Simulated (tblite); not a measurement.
Compound: C₄H₁₃NSi₂.
Z-matrix (Å and degrees, GFN2-xTB geometry), rows numbered from 1:
```
Si
Si  1  2.2981
N   2  1.7217  1  107.82
C   3  1.4453  2  121.24  1  -176.86
C   4  1.5394  3  105.50  2  -103.18
C   5  1.5390  4  103.98  3   -22.67
C   3  1.4448  2  123.03  1    46.49
H   1  1.4691  2  112.81  3   -91.79
H   1  1.4659  2  115.52  3    29.30
H   1  1.4644  2  110.29  3   150.12
H   2  1.4835  1  111.78  3   126.68
H   2  1.4701  1  115.37  3  -114.05
H   4  1.0878  3  111.16  2    19.58
H   4  1.0979  3  108.70  2   139.01
H   5  1.0893  4  110.24  3    96.15
H   5  1.0887  4  111.34  3  -143.71
H   6  1.0885  5  112.46  4  -123.47
H   6  1.0897  5  110.66  4   115.27
H   7  1.0982  3  108.68  2  -141.99
H   7  1.0892  3  111.72  2   -22.29
```

Method: GFN2-xTB as coded in tblite; computed harmonic values from a numerical Hessian at the method's own geometry, unscaled. Against measured fundamentals such values can be off by several per cent, at times by over 20. Modes of hydrogen on silicon can be 10 to 20 % off. One conformer, not necessarily the lowest.

Harmonic wavenumbers (cm⁻¹): 41.4, 66.8, 75.2, 85.9, 116.9, 266.6, 338.4, 397.8, 438.4, 488.1, 491.4, 561.1, 608.7, 632.3, 696.7, 732.7, 800.1, 816.8, 829.1, 841.8, 849.1, 872.2, 959.3, 979.6, 991.6, 1069.5, 1096.7, 1103.1, 1158.4, 1177.2, 1190.2, 1214.4, 1271.2, 1292.4, 1306.8, 1314.3, 1326.3, 1476.6, 1490.1, 1491.4, 1505.3, 2061.6, 2185.7, 2205.2, 2231.0, 2244.6, 2886.9, 2889.5, 2986.9, 2996.6, 3005.2, 3007.7, 3015.2, 3017.0.

A = 3725, B = 998.2, C = 880.4 MHz; mass 131.059 u (most abundant isotopes); point group C1, symmetry number 1.

Question: Zero-point energy?

Answer: ½Σν̃ = 34598 cm⁻¹ = 98.92 kcal/mol.

Question: What is S at 350 K and 1 bar for an ideal gas of classical rigid rotors and harmonic oscillators?

Answer: Translation 41.35, rotation 29.45, vibration 35.65: S = 106.5 cal/(mol K).

Question: And Cp and H(350 K) − H(0)?

Answer: Cp = 44.62 cal/(mol K), of which vibrations give 36.67 (their classical limit is 54 R = 107.3); H(350 K) − H(0) = 9.08 kcal/mol without the zero-point energy, 6.30 from vibrations.

Question: Which modes carry the vibrational entropy at 350 K?

Answer: 41.4 cm⁻¹: 5.51; 66.8 cm⁻¹: 4.56; 75.2 cm⁻¹: 4.33; 85.9 cm⁻¹: 4.07; 116.9 cm⁻¹: 3.46; 266.6 cm⁻¹: 1.90 cal/(mol K); the other 48 give 11.82 together.

Question: Blend soft modes into free rotors: weight 1/[1 + (100 cm⁻¹/ν̃)⁴] for the oscillator and the rest for a rotor with moment μB/(μ + B), μ = h/(8π²ν), B = 10⁻⁴⁴ kg m². What vibrational entropy results?

Answer: 31.56 cal/(mol K) in place of 35.65, which changes −T·S at 350 K by +1.43 kcal/mol.

Hindered rotation and anharmonicity are outside this model. Other conformers, if any are populated, would add a mixing term that is left out. The structure is chiral; the term R ln 2 for an equal mix with its mirror image is left out.
